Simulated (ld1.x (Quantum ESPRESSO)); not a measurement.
uranium: excitation energies, all-electron against RRKJ

| Quantity | Value |
| --- | --- |
| Element | uranium |
| Generator | ld1.x (Quantum ESPRESSO) 7.5 |
| Type | norm-conserving RRKJ (Kleinman–Bylander form) |
| Functional | LDA (PZ) |
| Relativity | scalar-relativistic |
| Frozen core | [Xe] 4f14 5d10 |
| Valence charge | 14 |
| Reference configuration | 5f2 6s2 6p6 6d2 7s2 7p0 |
| Partial waves | 6s (bound): rc 2.15 bohr; 6p (bound): rc 3.00 bohr; 5f (bound): rc 1.05 bohr; 6d (bound): rc 2.25 bohr |
| Local potential | the d channel |
| Core correction | none |

Occupied shells without a wave of their own: 7s. They enter only through the test configuration that unscreens the potential.

Energies are relative to the spin-unpolarised reference configuration 5f2 6s2 6p6 6d2 7s2 7p0; without spin polarisation the order of configurations can differ from experiment. Spin-polarised rows fill each open shell by Hund’s rule, majority spin first.

(1) Give the all-electron excitation energy and the error of the potential for: 5f3 6s2 6p6 6d1 7s2 7p0; 5f3 6s2 6p6 6d1 7s1 7p0; 5f3 6s2 6p6 6d1 7s0 7p0; 5f4 6s2 6p6 6d0 7s1 7p0; 5f2 6s2 6p6 6d1 7s2 7p0; 5f3 6s2 6p6 6d1 7s0 7p2; 5f3 6s2 6p6 6d1 7s1 7p1; 5f2 6s2 6p6 6d2 7s2 7p0 (spin-polarised); 5f3 6s2 6p6 6d1 7s2 7p0 (spin-polarised).

Levels in the configuration 5f3 6s2 6p6 6d1 7s1 7p0:

| level | all-electron (eV) | pseudo (eV) |
| --- | --- | --- |
| 5f | -9.590 | -10.065 |
| 6s | -54.232 | -54.686 |
| 6p | -29.498 | -29.805 |
| 6d | -8.098 | -8.385 |
| 7s | -9.571 | -10.168 |

The potential misses its own reference levels by up to 0.5 eV.

Answers

(1)

| valence configuration | charge | ΔE all-electron (eV) | error AE − PS (meV) |
| --- | --- | --- | --- |
| 5f3 6s2 6p6 6d1 7s2 7p0 | 0 | -2.160 | -7.6 |
| 5f3 6s2 6p6 6d1 7s1 7p0 | +1 | 4.771 | -486 |
| 5f3 6s2 6p6 6d1 7s0 7p0 | +2 | 17.117 | -1247 |
| 5f4 6s2 6p6 6d0 7s1 7p0 | +1 | 4.184 | -368 |
| 5f2 6s2 6p6 6d1 7s2 7p0 | +1 | 6.507 | -6.9 |
| 5f3 6s2 6p6 6d1 7s0 7p2 | 0 | 4.640 | -730 |
| 5f3 6s2 6p6 6d1 7s1 7p1 | 0 | 1.120 | -340 |
| 5f2 6s2 6p6 6d2 7s2 7p0 (spin-polarised) | 0 | -1.162 | +752 |
| 5f3 6s2 6p6 6d1 7s2 7p0 (spin-polarised) | 0 | -3.499 | +1305 |

The 7s level has no wave, so the channel is fitted at the deeper level alone: the likely source of the large errors.

The calculation behind this took 2.5 s of wall time on one thread (processor not recorded).
